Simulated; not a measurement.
All values below come from an electronic-structure code with frozen-core CCSD(T)/def2-SVP // B3LYP-D3(BJ)/def2-SVP. The restricted HF reference is unstable towards unrestricted orbitals.

Input:
```yaml
crystal:
  periodic: [false, false, false]
  atoms:
    - { symbol: Si, position_ang: [-0.269134, -0.303012, -0.293577] }
    - { symbol: Si, position_ang: [-0.308873, -2.329013, -2.331866] }
    - { symbol: Si, position_ang: [-2.306621, -0.288029, -2.309823] }
    - { symbol: Si, position_ang: [-2.30861, -2.319115, -0.294267] }
    - { symbol: O, position_ang: [0.576876, -1.331211, -1.324103] }
    - { symbol: O, position_ang: [-1.278125, 0.576602, -1.310774] }
    - { symbol: O, position_ang: [-1.278379, -1.328235, 0.576806] }
    - { symbol: O, position_ang: [-3.182205, -1.29147, -1.291028] }
    - { symbol: O, position_ang: [-1.322341, -3.204026, -1.321096] }
    - { symbol: O, position_ang: [-1.318753, -1.308448, -3.199916] }
    - { symbol: H, position_ang: [0.52115, -3.17921, -3.187817] }
    - { symbol: H, position_ang: [-3.153701, 0.566421, -3.144624] }
    - { symbol: H, position_ang: [-3.158069, -3.15842, 0.553368] }
    - { symbol: C, position_ang: [0.775996, 0.762976, 0.768656] }
    - { symbol: C, position_ang: [1.294479, 0.275504, 1.981975] }
    - { symbol: C, position_ang: [2.096661, 1.08766, 2.785267] }
    - { symbol: C, position_ang: [2.384038, 2.397162, 2.387552] }
    - { symbol: C, position_ang: [1.866213, 2.896397, 1.188802] }
    - { symbol: C, position_ang: [1.064069, 2.084715, 0.38426] }
    - { symbol: H, position_ang: [1.063424, -0.743515, 2.30279] }
    - { symbol: H, position_ang: [2.495661, 0.70092, 3.725975] }
    - { symbol: H, position_ang: [3.010395, 3.033247, 3.017954] }
    - { symbol: H, position_ang: [2.084782, 3.922215, 0.882698] }
    - { symbol: H, position_ang: [0.650964, 2.479887, -0.547111] }
basis:
  gaussian: { orbitals: def2-SVP }
correlation:
  method: ccsd_t
```

Output:

```
Functional definition: HF
2705 factors; integrals over basis functions are off by at most 1.4e-3 eV
mean field evaluation 1: about -49961.8322 eV, gradient 7.4e1 eV
mean field evaluation 2: about -49961.8479 eV, gradient 7.4e1 eV
mean field evaluation 4: about -49973.3828 eV, gradient 5.7e0 eV
mean field evaluation 8: about -49973.4842 eV, gradient 4.1e-4 eV
mean field evaluation 16: about -49973.4680 eV, gradient 2.7e-1 eV
mean field -49973.48422899 eV, -1836.4916721712 hartree, gradient 1.5e-6 eV, S^2 0.000000; 0 other end points of the search recorded, 0 dependent functions left out; unrestricted orbitals would lower it
32 core orbitals not correlated
reference -49973.48422899 eV, -1836.4916721712 hartree; 42, 42 occupied and 206, 206 virtual orbitals, 2705 factors
second order -59.72845973 eV of doubles, -0.00000000 eV of singles
cycle   1  -59.51656777 eV  change    2.1e-1 eV  update   1.9e-1
cycle   2  -61.11240307 eV  change    -1.6e0 eV  update   5.6e-2
cycle   3  -61.49748874 eV  change   -3.9e-1 eV  update   2.7e-2
cycle   4  -61.47663662 eV  change    2.1e-2 eV  update   6.3e-3
cycle   5  -61.47629239 eV  change    3.4e-4 eV  update   2.9e-3
cycle   6  -61.47838294 eV  change   -2.1e-3 eV  update   8.3e-4
cycle   7  -61.47814303 eV  change    2.4e-4 eV  update   3.4e-4
cycle   8  -61.47796134 eV  change    1.8e-4 eV  update   1.0e-4
cycle   9  -61.47798045 eV  change   -1.9e-5 eV  update   4.3e-5
perturbative correction -2.09721167 eV, -0.0770711073 hartree
Total energy: -50037.05942111 eV, -1838.8280173887 hartree
```

Cost: roughly 100 core-minutes.
